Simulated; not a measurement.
FeC5O5⁺, that is Fe(CO)5 with one electron fewer. The state is a doublet with charge 1. Geometry r2SCAN-D4/def2-SVP.

```xyz
11

Fe    0.163    0.176   -0.022
C     1.167   -0.284    1.466
O     1.772   -0.576    2.379
C    -0.561    0.940   -1.547
O    -1.014    1.399   -2.479
C    -1.095   -1.186    0.146
O    -1.862   -2.016    0.248
C     1.361   -0.755   -1.087
O     2.087   -1.332   -1.738
C    -0.732    1.435    1.003
O    -1.286    2.199    1.631
```

(1) Estimate the α-spin orbital energies around the gap (eV) with PBE-D4/def2-TZVP, PBE0-D4/def2-TZVP.

## Answers

(1) 
```csv
orbital,PBE-D4/def2-TZVP,PBE0-D4/def2-TZVP
HOMO−5,-15.80,-17.51
HOMO−4,-15.79,-17.50
HOMO−3,-13.08,-14.68
HOMO−2,-12.58,-14.12
HOMO−1,-12.57,-14.10
HOMO,-11.33,-12.72
LUMO,-8.11,-6.63
LUMO+1,-7.63,-6.59
LUMO+2,-7.54,-6.42
LUMO+3,-7.25,-6.12
LUMO+4,-7.24,-6.11
LUMO+5,-7.17,-6.07
β HOMO,-12.28,-13.66
β LUMO,-10.25,-8.69
```

Wall times with 11 atoms in the input: PBE-D4/def2-TZVP single point, 5.5 s; PBE0-D4/def2-TZVP single point, 18 s. They ran on 4 threads of Intel Xeon 6975P-C. This isn't a like-for-like benchmark. The hosts were shared, and the program was a development build.
